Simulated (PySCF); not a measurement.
# Computed spin Hamiltonian

C3H13Si3 (doublet state).
Structure used (GFN2-xTB), in Å, numbered top down from 1:
```xyz
19
C3H13Si3 angstrom
C      2.1630    0.4888    0.4808
C      1.7491   -0.8865    0.6972
Si     0.3990   -1.3745   -0.6052
C     -1.0720   -0.1738   -0.5490
Si    -1.9231   -0.1134    1.1527
Si    -0.6870    1.5689   -1.2249
H      2.8705    0.7308   -0.2879
H      1.7002    1.2945    1.0149
H      1.3314   -1.0297    1.6923
H      2.5763   -1.5830    0.5600
H     -0.0424   -2.7514   -0.3242
H      1.0352   -1.3594   -1.9298
H     -1.8061   -0.6019   -1.2385
H     -2.2745   -1.4725    1.5806
H     -1.0366    0.4824    2.1548
H     -3.1508    0.6847    1.0759
H      0.2757    1.4944   -2.3268
H     -0.1828    2.4658   -0.1861
H     -1.9350    2.1450   -1.7444
```

The hyperfine couplings belong to this conformer and change with its torsions.

Identity: `[CH2]C[SiH2]C([SiH3])[SiH3]` [radical].

Method used: UKS B3LYP, pcH-1 on C H Si, non-relativistic, mean-field spin-orbit, GIAO (PySCF). Isolated species at its GFN2-xTB geometry (one conformer only). The geometry wasn't refined by DFT: couplings that depend on bond lengths, twists or pyramidal angles can differ widely from those at the functional's own minimum. Stability of the SCF solution: not tested.

```json
{
 "g1, g2, g3": "2.00205, 2.00259, 2.00312",
 "g_iso": "2.00258",
 "Form of g": "rhombic: the two nearest values differ by 49 % of g3 − g1",
 "⟨S²⟩": "0.7539 (exact 0.7500)",
 "HOMO–LUMO gap, α and β orbitals": "5.36, 6.70 eV",
 "Total energy": "-990.62037 Eh"
}
```

Isotropic coupling and dipolar principal values T1 to T3, in MHz; ρ(0) is the spin density at the nucleus:

| atom | isotope | a_iso | of which spin–orbit | T1 | T2 | T3 | Mulliken spin population | ρ(0) (bohr⁻³) |
| --- | --- | --- | --- | --- | --- | --- | --- | --- |
| C1 | 13C | 82.4 | -0.1 | -76.2 | -75.3 | 151.5 | 1.00 | 0.0734 |
| C2 | 13C | -28.6 | 0.0 | -4.9 | -0.2 | 5.2 | -0.07 | -0.0255 |
| Si3 | 29Si | -149.9 | 0.2 | -23.2 | 10.7 | 12.5 | 0.07 | 0.1689 |
| C4 | 13C | -1.9 | 0.0 | -0.7 | 0.0 | 0.7 | 0.00 | -0.0017 |
| Si5 | 29Si | -0.3 | 0.0 | -0.4 | 0.1 | 0.3 | 0.00 | 0.0003 |
| Si6 | 29Si | -5.6 | 0.0 | -0.1 | 0.0 | 0.2 | 0.01 | 0.0063 |
| H7 | 1H | -60.4 | 0.0 | -36.9 | 0.4 | 36.5 | -0.04 | -0.0135 |
| H8 | 1H | -61.3 | 0.0 | -37.1 | 0.6 | 36.6 | -0.04 | -0.0137 |
| H9 | 1H | 35.3 | 0.0 | -4.2 | -3.8 | 8.0 | 0.01 | 0.0079 |
| H10 | 1H | 66.5 | 0.0 | -4.7 | -3.6 | 8.3 | 0.03 | 0.0149 |
| H11 | 1H | 30.1 | 0.0 | -2.3 | -1.1 | 3.4 | 0.02 | 0.0067 |
| H12 | 1H | -3.3 | 0.0 | -2.9 | -1.6 | 4.6 | 0.00 | -0.0007 |
| H13 | 1H | -1.3 | 0.0 | -1.3 | -0.5 | 1.8 | 0.00 | -0.0003 |
| H14 | 1H | 0.1 | 0.0 | -0.7 | -0.6 | 1.3 | 0.00 | 0.0000 |
| H15 | 1H | 0.0 | 0.0 | -1.4 | -1.3 | 2.7 | 0.00 | 0.0000 |
| H16 | 1H | 0.0 | 0.0 | -0.5 | -0.5 | 1.0 | 0.00 | 0.0000 |
| H17 | 1H | 3.8 | 0.0 | -1.9 | -1.6 | 3.6 | 0.00 | 0.0009 |
| H18 | 1H | 7.8 | 0.0 | -2.6 | -2.1 | 4.7 | 0.00 | 0.0017 |
| H19 | 1H | 12.4 | 0.0 | -0.7 | -0.7 | 1.4 | 0.01 | 0.0028 |

The Mulliken spin populations are largest on C1 (+1.00), Si3 (+0.07) and C2 (-0.07). C1 is the only atom above +0.15. The angles at C1 add up to 359.7°, so it is planar; its axial dipolar tensor and the negative couplings of its protons fit spin in a p orbital normal to that plane.

Under fast tumbling the dipolar parts average out, and these isotropic splittings remain: 2 × 1H (H7/H8, I = 1/2, 3 lines) with 2.17 mT, 2 × 1H (H9/H10, I = 1/2, 3 lines) with 1.82 mT, 2 × 1H (H11/H12, I = 1/2, 3 lines) with 0.48 mT, 6 × 1H (H14 (×6), I = 1/2, 7 lines) with 0.14 mT and 1 × 1H (H13, I = 1/2, 2 lines) with 0.05 mT.

Class means assume fast exchange of nuclei equivalent by connectivity; if that motion is slow, each nucleus keeps its own coupling. The six 1H nuclei of mean +4.0 MHz run from 0.0 to 12.4 MHz in the frozen geometry. The 1H value of +13.4 MHz is a mean of couplings from -3.3 to 30.1 MHz in this one geometry, not an average over conformers. The 1H value of +50.9 MHz is a mean of couplings from 35.3 to 66.5 MHz in this one geometry, not an average over conformers.

The 13C coupling of C1 (82.4 MHz) shows only in satellite lines or after enrichment, since that isotope makes up about 1.07 % of natural carbon.

The 29Si coupling of Si3 (-149.9 MHz) shows only in satellite lines or after enrichment, since that isotope makes up about 4.7 % of natural silicon.

β density exceeds α density at some nuclei, such as C2 (-0.0255), H7/H8 (-0.0136) and C4 (-0.0017), spin density in bohr⁻³. In a single determinant that takes different orbitals for the two spins, that is spin polarisation.

Time and hardware: the PySCF run behind this (19 atoms in its input) took 2 min (wall time) on one thread of Arm Neoverse V2, with a peak memory of 1 GiB. The host was shared with other jobs, which can slow a run.
